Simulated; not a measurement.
```yaml
crystal:
  periodic: [false, false, false]
  atoms:
    - {symbol: Mg, position_ang: [-0.104552, -2.354254, -1.197368]}
    - {symbol: S, position_ang: [-1.798724, -0.522376, -1.744261]}
    - {symbol: S, position_ang: [-0.219228, -2.768312, 1.201241]}
    - {symbol: Mg, position_ang: [-1.561737, -0.756108, 0.874700]}
    - {symbol: Mg, position_ang: [-1.819470, 1.795607, -0.672061]}
    - {symbol: S, position_ang: [-1.978039, 1.487971, 1.740448]}
    - {symbol: S, position_ang: [2.119879, -1.447213, -1.602672]}
    - {symbol: Mg, position_ang: [1.688825, -1.135761, 0.872514]}
    - {symbol: Mg, position_ang: [0.640578, 0.488408, -1.767704]}
    - {symbol: S, position_ang: [0.361082, 2.809916, -1.063810]}
    - {symbol: Mg, position_ang: [0.488943, 1.768240, 1.240229]}
    - {symbol: F, position_ang: [1.941261, 0.563608, 1.885030]}
    - {symbol: F, position_ang: [0.241181, 0.070274, 0.233714]}
basis:
  gaussian: {orbitals: def2-TZVP}
magnetization: {spin_polarized: true, initial_magnetization: 2}
hamiltonian: {xc: pbe0, dispersion: d4}
scf: {omitted_lower_state_checks: [starts]}
output: {orbitals: {seedname: orbitals}}
```

```sh
$ dft run in.yaml --threads 4 --pin off --events-out ev --progress --plain --max-ram 6963MiB
```

Problem. Does this run fit into the memory that it is given?

Solution. No. It has 439 basis functions, and the program plans for 9 GiB where 7 GiB are given.

Run time: the PBE0-D4/def2-TZVP single point behind this (13 atoms in its input) lasted 12 s of wall time on 4 threads of Arm Neoverse V1. The host was shared with other jobs. The program was a development build.
